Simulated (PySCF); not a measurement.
PySCF input file for Mg(Me)2 (C2H6Mg), SMILES [CH3][Mg][CH3], ωB97X/def2-TZVPD. Geometry optimised at TPSSh-D3(BJ)/def2-TZVP. The isomer is the one that the SMILES or the coordinates give; other isomers of the formula were not compared.

```python
import numpy as np
from pyscf import gto, scf, dft, lo
from pyscf.data import radii
from pyscf.prop.polarizability import rks as pol

mol = gto.M(
    atom='''
    Mg    0.00000000    0.00000000   -0.00000000
    C     0.00000000   -0.00000000   -2.09872633
    H     0.81440567    0.60743853   -2.51162863
    H    -0.93326003    0.40157674   -2.51162862
    H     0.11885436   -1.00901527   -2.51162863
    C    -0.00000000    0.00000000    2.09872633
    H     0.81440567   -0.60743853    2.51162863
    H    -0.93326003   -0.40157674    2.51162863
    H     0.11885435    1.00901527    2.51162863
    ''',
    basis='def2-TZVPD',
    charge=0,
    spin=0,
    symmetry=True,
    max_memory=1600,
    verbose=4,
)
mf = dft.RKS(mol, xc='wb97x').density_fit(auxbasis='def2-universal-jkfit')
mf.grids.level = 3
mf.conv_tol = 1e-10
mf.max_cycle = 100
mf.kernel()
mf.analyze()

# [left out here: the lines that compute and print the populations, bond orders and multipoles]
```

Log of the run:

```
PySCF version 2.14.0

[INPUT] verbose = 4
[INPUT] num. atoms = 9
[INPUT] num. electrons = 30
[INPUT] charge = 0
[INPUT] spin (= nelec alpha-beta = 2S) = 0
[INPUT] symmetry True subgroup None
[INPUT] Mole.unit = angstrom
[INPUT] Symbol           X                Y                Z      unit          X                Y                Z       unit  Magmom
[INPUT]  1 Mg     0.000000000000   0.000000000000   0.000000000000 AA    0.000000000000   0.000000000000   0.000000000000 Bohr   0.0
[INPUT]  2 C      0.000000000000   0.000000000000  -2.098726330000 AA    0.000000000000   0.000000000000  -3.966017974114 Bohr   0.0
[INPUT]  3 H      0.814405670000   0.607438530000  -2.511628630000 AA    1.539003670593   1.147892459208  -4.746290237317 Bohr   0.0
[INPUT]  4 H     -0.933260030000   0.401576740000  -2.511628620000 AA   -1.763605859703   0.758870056596  -4.746290218419 Bohr   0.0
[INPUT]  5 H      0.118854360000  -1.009015270000  -2.511628630000 AA    0.224602189110  -1.906762515804  -4.746290237317 Bohr   0.0
[INPUT]  6 C      0.000000000000   0.000000000000   2.098726330000 AA    0.000000000000   0.000000000000   3.966017974114 Bohr   0.0
[INPUT]  7 H      0.814405670000  -0.607438530000   2.511628630000 AA    1.539003670593  -1.147892459208   4.746290237317 Bohr   0.0
[INPUT]  8 H     -0.933260030000  -0.401576740000   2.511628630000 AA   -1.763605859703  -0.758870056596   4.746290237317 Bohr   0.0
[INPUT]  9 H      0.118854350000   1.009015270000   2.511628630000 AA    0.224602170213   1.906762515804   4.746290237317 Bohr   0.0

nuclear repulsion = 79.0326267695734
point group symmetry = D3, use subgroup C2
symmetry origin: [-6.29908720e-10  0.00000000e+00  6.29908688e-10]
symmetry axis x: [-1.87611273e-20  1.00000000e+00 -4.58375155e-11]
symmetry axis y: [-3.93212712e-10  4.58375155e-11  1.00000000e+00]
symmetry axis z: [1.00000000e+00 3.67850211e-20 3.93212712e-10]
num. orbitals of irrep A = 83
num. orbitals of irrep B = 80
number of shells = 69
number of NR pGTOs = 226
number of NR cGTOs = 163
basis = def2-TZVPD
ecp = {}


[settings echo left out]
init E= -279.753143357814
HOMO (B) = -0.280475379807353  LUMO (A) = -0.0603668790947225  gap/eV = 5.98946
cycle= 1 E= -279.845896529715  delta_E= -0.0928  |g|= 0.343  |ddm|= 2.48
HOMO (B) = -0.277593440449758  LUMO (A) = 0.0453763628435659  gap/eV = 8.78846
cycle= 2 E= -279.867949832771  delta_E= -0.0221  |g|= 0.244  |ddm|= 0.894
HOMO (B) = -0.325803439284119  LUMO (A) = 0.0350977831413528  gap/eV = 9.82062
cycle= 3 E= -279.883305262336  delta_E= -0.0154  |g|= 0.0282  |ddm|= 0.243
HOMO (B) = -0.323609077940823  LUMO (A) = 0.0387393576982597  gap/eV = 9.86000
cycle= 4 E= -279.883943790621  delta_E= -0.000639  |g|= 0.00571  |ddm|= 0.115
HOMO (B) = -0.324195520727553  LUMO (A) = 0.0386138735789352  gap/eV = 9.87255
cycle= 5 E= -279.883976665199  delta_E= -3.29e-05  |g|= 0.00193  |ddm|= 0.0281
HOMO (B) = -0.324062405187938  LUMO (A) = 0.0387031117837126  gap/eV = 9.87135
cycle= 6 E= -279.883978912907  delta_E= -2.25e-06  |g|= 0.000421  |ddm|= 0.00886
HOMO (B) = -0.324111224272201  LUMO (A) = 0.0386981617282718  gap/eV = 9.87255
cycle= 7 E= -279.883979074133  delta_E= -1.61e-07  |g|= 7.6e-05  |ddm|= 0.00272
HOMO (B) = -0.324121546330328  LUMO (A) = 0.0386916035448937  gap/eV = 9.87265
cycle= 8 E= -279.88397907921  delta_E= -5.08e-09  |g|= 2.18e-05  |ddm|= 0.000449
HOMO (B) = -0.324121246324491  LUMO (A) = 0.0386920161067573  gap/eV = 9.87265
cycle= 9 E= -279.88397907957  delta_E= -3.6e-10  |g|= 2.7e-06  |ddm|= 0.000132
HOMO (B) = -0.324121431943798  LUMO (A) = 0.0386917426067097  gap/eV = 9.87265
cycle= 10 E= -279.88397907958  delta_E= -9.44e-12  |g|= 7.15e-07  |ddm|= 1.59e-05
HOMO (B) = -0.324121311790748  LUMO (A) = 0.0386917779932983  gap/eV = 9.87265
Extra cycle  E= -279.883979079581  delta_E= -1.08e-12  |g|= 3.19e-07  |ddm|= 3.91e-06
converged SCF energy = -279.883979079581
**** SCF Summaries ****
Total Energy =                        -279.883979079580740
Nuclear Repulsion Energy =              79.032626769573440
One-electron Energy =                 -543.044280023045644
Two-electron Energy =                  184.127674173891478
Two-electron Coulomb Energy =          213.708556478496547
DFT Exchange-Correlation Energy =      -29.580882304605073
HOMO-LUMO gap [eV] =                     9.872647039222596
Wave-function symmetry = A
occupancy for each irrep:      A    B
                               8    7
**** MO energy ****
MO #1 (A #1), energy= -46.8171598095844 occ= 2
MO #2 (B #1), energy= -10.2027603436946 occ= 2
MO #3 (A #2), energy= -10.2027587433133 occ= 2
MO #4 (A #3), energy= -3.19406112693333 occ= 2
MO #5 (B #2), energy= -1.93692212172334 occ= 2
MO #6 (A #4), energy= -1.93692210823805 occ= 2
MO #7 (B #3), energy= -1.92660356493907 occ= 2
MO #8 (A #5), energy= -0.771473710076783 occ= 2
MO #9 (B #4), energy= -0.769058876272219 occ= 2
MO #10 (A #6), energy= -0.470484536436466 occ= 2
MO #11 (B #5), energy= -0.470479583821868 occ= 2
[...]
 ** Mulliken pop on meta-lowdin orthogonal AOs  **
 ** Mulliken pop  **
pop of  0 Mg 1s           1.99999
pop of  0 Mg 2s           1.99971
pop of  0 Mg 3s           0.68086
pop of  0 Mg 4s           0.00378
pop of  0 Mg 5s           0.00017
pop of  0 Mg 2px          1.99978
pop of  0 Mg 2py          1.99978
pop of  0 Mg 2pz          1.99991
pop of  0 Mg 3px          0.00078
pop of  0 Mg 3py          0.00078
pop of  0 Mg 3pz          0.02149
pop of  0 Mg 4px          0.00014
pop of  0 Mg 4py          0.00014
pop of  0 Mg 4pz          0.00791
pop of  0 Mg 5px          0.00030
pop of  0 Mg 5py          0.00030
pop of  0 Mg 5pz          0.00627
pop of  0 Mg 6px          0.00012
pop of  0 Mg 6py          0.00012
pop of  0 Mg 6pz          0.00184
pop of  0 Mg 3dxy         0.00000
pop of  0 Mg 3dyz         0.00013
pop of  0 Mg 3dz^2        0.00063
pop of  0 Mg 3dxz         0.00013
pop of  0 Mg 3dx2-y2      0.00000
pop of  0 Mg 4dxy         0.00006
pop of  0 Mg 4dyz         0.00007
pop of  0 Mg 4dz^2        0.00288
pop of  0 Mg 4dxz         0.00007
pop of  0 Mg 4dx2-y2      0.00006
pop of  0 Mg 5dxy         0.00000
pop of  0 Mg 5dyz         0.00035
pop of  0 Mg 5dz^2        0.00026
pop of  0 Mg 5dxz         0.00035
pop of  0 Mg 5dx2-y2      0.00000
pop of  1 C 1s            1.99991
pop of  1 C 2s            1.15593
pop of  1 C 3s            0.00583
pop of  1 C 4s            0.00157
pop of  1 C 5s            0.00121
pop of  1 C 6s            0.00069
pop of  1 C 2px           1.12493
pop of  1 C 2py           1.12492
pop of  1 C 2pz           1.48769
pop of  1 C 3px           0.00008
pop of  1 C 3py           0.00008
pop of  1 C 3pz           0.01612
pop of  1 C 4px           0.00020
pop of  1 C 4py           0.00020
pop of  1 C 4pz           0.00022
pop of  1 C 3dxy          0.00075
pop of  1 C 3dyz          0.00017
pop of  1 C 3dz^2         0.00110
pop of  1 C 3dxz          0.00017
pop of  1 C 3dx2-y2       0.00075
pop of  1 C 4dxy          0.00011
pop of  1 C 4dyz          0.00074
pop of  1 C 4dz^2         0.00022
pop of  1 C 4dxz          0.00074
pop of  1 C 4dx2-y2       0.00011
pop of  1 C 5dxy          0.00000
pop of  1 C 5dyz          0.00028
pop of  1 C 5dz^2         0.00131
pop of  1 C 5dxz          0.00028
pop of  1 C 5dx2-y2       0.00000
pop of  1 C 4f-3          0.00066
pop of  1 C 4f-2          0.00000
pop of  1 C 4f-1          0.00000
pop of  1 C 4f+0          0.00057
pop of  1 C 4f+1          0.00000
pop of  1 C 4f+2          0.00000
pop of  1 C 4f+3          0.00009
pop of  2 H 1s            0.89294
pop of  2 H 2s            0.00291
pop of  2 H 3s            0.00169
pop of  2 H 2px           0.00033
pop of  2 H 2py           0.00019
pop of  2 H 2pz           0.00211
pop of  2 H 3px           0.00011
pop of  2 H 3py           0.00009
pop of  2 H 3pz           0.00225
pop of  3 H 1s            0.89292
pop of  3 H 2s            0.00291
pop of  3 H 3s            0.00169
pop of  3 H 2px           0.00043
pop of  3 H 2py           0.00009
pop of  3 H 2pz           0.00211
pop of  3 H 3px           0.00012
pop of  3 H 3py           0.00007
pop of  3 H 3pz           0.00225
pop of  4 H 1s            0.89292
pop of  4 H 2s            0.00291
pop of  4 H 3s            0.00169
pop of  4 H 2px           0.00002
pop of  4 H 2py           0.00050
pop of  4 H 2pz           0.00211
pop of  4 H 3px           0.00006
pop of  4 H 3py           0.00013
pop of  4 H 3pz           0.00225
pop of  5 C 1s            1.99991
pop of  5 C 2s            1.15593
pop of  5 C 3s            0.00583
pop of  5 C 4s            0.00157
pop of  5 C 5s            0.00121
pop of  5 C 6s            0.00069
pop of  5 C 2px           1.12493
pop of  5 C 2py           1.12492
pop of  5 C 2pz           1.48769
pop of  5 C 3px           0.00008
pop of  5 C 3py           0.00008
pop of  5 C 3pz           0.01612
pop of  5 C 4px           0.00020
pop of  5 C 4py           0.00020
pop of  5 C 4pz           0.00022
pop of  5 C 3dxy          0.00075
pop of  5 C 3dyz          0.00017
pop of  5 C 3dz^2         0.00110
pop of  5 C 3dxz          0.00017
pop of  5 C 3dx2-y2       0.00075
pop of  5 C 4dxy          0.00011
pop of  5 C 4dyz          0.00074
pop of  5 C 4dz^2         0.00022
pop of  5 C 4dxz          0.00074
pop of  5 C 4dx2-y2       0.00011
pop of  5 C 5dxy          0.00000
pop of  5 C 5dyz          0.00028
pop of  5 C 5dz^2         0.00131
pop of  5 C 5dxz          0.00028
pop of  5 C 5dx2-y2       0.00000
pop of  5 C 4f-3          0.00066
pop of  5 C 4f-2          0.00000
pop of  5 C 4f-1          0.00000
pop of  5 C 4f+0          0.00057
pop of  5 C 4f+1          0.00000
pop of  5 C 4f+2          0.00000
pop of  5 C 4f+3          0.00009
pop of  6 H 1s            0.89294
pop of  6 H 2s            0.00291
pop of  6 H 3s            0.00169
pop of  6 H 2px           0.00033
pop of  6 H 2py           0.00019
pop of  6 H 2pz           0.00211
pop of  6 H 3px           0.00011
pop of  6 H 3py           0.00009
pop of  6 H 3pz           0.00225
pop of  7 H 1s            0.89292
pop of  7 H 2s            0.00291
pop of  7 H 3s            0.00169
pop of  7 H 2px           0.00043
pop of  7 H 2py           0.00009
pop of  7 H 2pz           0.00211
pop of  7 H 3px           0.00012
pop of  7 H 3py           0.00007
pop of  7 H 3pz           0.00225
pop of  8 H 1s            0.89292
pop of  8 H 2s            0.00291
pop of  8 H 3s            0.00169
pop of  8 H 2px           0.00002
pop of  8 H 2py           0.00050
pop of  8 H 2pz           0.00211
pop of  8 H 3px           0.00006
pop of  8 H 3py           0.00013
pop of  8 H 3pz           0.00225
 [note: PySCF takes these on meta-Lowdin orbitals]
 ** Mulliken atomic charges  **
charge of    0Mg =      1.27083
charge of    1C =     -0.92759
charge of    2H =      0.09738
charge of    3H =      0.09740
charge of    4H =      0.09740
charge of    5C =     -0.92759
charge of    6H =      0.09738
charge of    7H =      0.09740
charge of    8H =      0.09740
Dipole moment(X, Y, Z, Debye): -0.00022, -0.00000,  0.00000
Mulliken charges [ 0.7984 -1.016   0.2057  0.2055  0.2056 -1.016   0.2057  0.2055  0.2056] spin [0. 0. 0. 0. 0. 0. 0. 0. 0.]
lowdin charges [ 0.9347 -0.3105 -0.0523 -0.0523 -0.0523 -0.3105 -0.0523 -0.0523 -0.0523] spin [0. 0. 0. 0. 0. 0. 0. 0. 0.]
meta_lowdin charges [ 1.2708 -0.9276  0.0974  0.0974  0.0974 -0.9276  0.0974  0.0974  0.0974] spin [0. 0. 0. 0. 0. 0. 0. 0. 0.]
IAO charges [ 1.3701 -1.0681  0.1277  0.1277  0.1277 -1.0681  0.1277  0.1277  0.1277] spin [0. 0. 0. 0. 0. 0. 0. 0. 0.]
bond order Mg1-C2: Mayer 0.619, Wiberg (Lowdin) 0.723
bond order Mg1-H3: Mayer 0.051, Wiberg (Lowdin) 0.117
bond order C2-H3: Mayer 1.026, Wiberg (Lowdin) 1.076
bond order Mg1-H4: Mayer 0.051, Wiberg (Lowdin) 0.117
bond order C2-H4: Mayer 1.026, Wiberg (Lowdin) 1.076
bond order H3-H4: Mayer 0.040, Wiberg (Lowdin) 0.156
bond order Mg1-H5: Mayer 0.051, Wiberg (Lowdin) 0.117
bond order C2-H5: Mayer 1.026, Wiberg (Lowdin) 1.076
bond order H3-H5: Mayer 0.040, Wiberg (Lowdin) 0.156
bond order H4-H5: Mayer 0.040, Wiberg (Lowdin) 0.156
bond order Mg1-C6: Mayer 0.619, Wiberg (Lowdin) 0.723
bond order Mg1-H7: Mayer 0.051, Wiberg (Lowdin) 0.117
bond order C6-H7: Mayer 1.026, Wiberg (Lowdin) 1.076
bond order Mg1-H8: Mayer 0.051, Wiberg (Lowdin) 0.117
bond order C6-H8: Mayer 1.026, Wiberg (Lowdin) 1.076
bond order H7-H8: Mayer 0.040, Wiberg (Lowdin) 0.156
bond order Mg1-H9: Mayer 0.051, Wiberg (Lowdin) 0.117
bond order C6-H9: Mayer 1.026, Wiberg (Lowdin) 1.076
bond order H7-H9: Mayer 0.040, Wiberg (Lowdin) 0.156
bond order H8-H9: Mayer 0.040, Wiberg (Lowdin) 0.156
dipole / D [-0.0002 -0.      0.    ] traceless quadrupole (Buckingham) / D A [[ 6.45920e+00 -0.00000e+00 -0.00000e+00]
 [-0.00000e+00  6.45940e+00  2.00000e-04]
 [-0.00000e+00  2.00000e-04 -1.29186e+01]]
ESP charges [ 0.9532 -1.0211  0.1818  0.1816  0.1811 -1.0211  0.1818  0.1816  0.1811]
Isotropic polarizability 55.7149956565
Polarizability anisotropy 24.4192913781
```

The calculation finished and met its thresholds.

Cost: very roughly 40 core-seconds.
